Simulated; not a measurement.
Final energies of [Zr(OH)3]+ ([OH][Zr+]([OH])[OH]) in kcal/mol relative to the state "singlet", each level at its own relaxed geometry (unnamed code in def2-TZVP with def2 ECPs; open shells unrestricted; singlets unrestricted at PBE, unrestricted at r2SCAN, unrestricted at B3LYP (VWN5), unrestricted at PBE0). Saddle points were followed down their imaginary modes. A star marks a level that ends at another structure (bonds, symmetry or shape) than PBE0. These are local relaxations, not a global search.

The multiplicity alone is fixed; the levels may sit in different spatial states of the open shells.

The structure taken as zero, at PBE0/def2-TZVP with def2 ECPs:

```xyz
7

Zr    -0.1469    -0.4355    -0.2786
O      1.6924    -0.2366    -0.5338
H      2.6161     0.0245    -0.5479
O     -0.5799    -0.7750     1.5061
H     -0.7285    -0.7678     2.4545
O     -1.1166     0.9979    -0.9807
H     -1.5176     1.8408    -1.2048
```
Charge +1, spin multiplicity 1.

Some of these ends are very flat (a mode under 20 cm⁻¹), so their symmetry is not resolved and earns no star.

```
state                                                ends at PBE0 as    PBE  r2SCAN  B3LYP (VWN5)  PBE0
-------  -----------------------------------------------------------  -----  ------  ------------  ----
singlet  bonds of the start, pyramidal, angles summing to 337° (C3v)    0.0     0.0           0.0   0.0
triplet                     bonds of the start, trigonal planar (Cs)  91.6*   94.1*         95.6*  96.7
```

* triplet, PBE: same bonds, trigonal planar (D3h); against PBE0: O–Zr 1.97 against 1.87/2.32 Å; sorted bond angles differing by up to 39°, perhaps another electronic state.
* triplet, r2SCAN: same bonds, trigonal planar (D3h); against PBE0: O–Zr 1.96 against 1.87/2.32 Å; sorted bond angles differing by up to 39°, perhaps another electronic state.
* triplet, B3LYP (VWN5): same bonds, pyramidal, angles summing to 353° (C1); against PBE0: O–Zr 1.89/2.02/2.04 against 1.87/2.32 Å; sorted bond angles differing by up to 42°, perhaps another electronic state.

Spin–orbit coupling is left out, which matters for heavy atoms.
